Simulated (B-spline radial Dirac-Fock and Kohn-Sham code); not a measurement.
Calculated with an atomic code on a B-spline grid, using ΔSCF Dirac-Fock with Breit, self-energy and vacuum polarisation, finite nucleus, configuration average. Free neutral atoms.

Question: Order these X-ray lines by photon energy, lowest first.
A. Fm Lγ6
B. Rh Kβ3
C. Fm Lγ4
D. Bk Lβ6
E. Bk Lα1
F. Ra Lβ3

Answer: E (15305.0 eV), F (15446.9 eV), D (17679.5 eV), B (22695.1 eV), A (26486.9 eV), C (27306.3 eV).
